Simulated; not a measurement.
Reaction (formal exchange of groups at a C–B bond): `C/N=C(\C)BO` + SiH₄ → `C/N=C(\C)[SiH3]` + `BO`

Gas-phase electronic energies from the program, PBE0-D4/def2-TZVP geometries. CCSD(T)/CBS is the MP2 limit (def2-TZVPP, def2-QZVPP) plus CCSD(T) − MP2 in def2-TZVPP, frozen cores. This one scheme is used for every species. Double bonds are as drawn, so ΔE can hold a change between cis and trans. DFT in def2-TZVPP. B3LYP here is the variant with VWN-RPA as its local correlation; programs differ in this. Each species was taken in one conformer, which may not be the lowest.

Task: Is it downhill or uphill in electronic energy at CCSD(T)/CBS, and by how much? (Estimate.)

Result: the program gave: Uphill: ΔE = +25.7 kJ/mol.

Task: What do these levels give: PBE-D4, B3LYP-D4, ωB97M-V, MP2/def2-TZVPP, CCSD(T)/def2-TZVPP, HF/CBS(def2)? (An estimate is asked.)

Result: the program gave: PBE-D4 26.7, B3LYP-D4 25.6, ωB97M-V 26.7, MP2/def2-TZVPP 25.8, CCSD(T)/def2-TZVPP 27.9, HF/CBS(def2) 27.2 kJ/mol.

Largest T1 diagnostic among the species: 0.014.

Wall times of runs on species here (5 to 14 atoms): PBE-D4/def2-TZVPP single point (4 runs), 0.6 to 5.5 s each; CCSD(T)/def2-TZVPP single point (4 runs), 1 s to 11 min each. They ran on 2 to 4 threads of Arm Neoverse V1 or Intel Xeon Platinum 8375C (where recorded). Some hosts were shared, so the times are rough. The program was a development build.
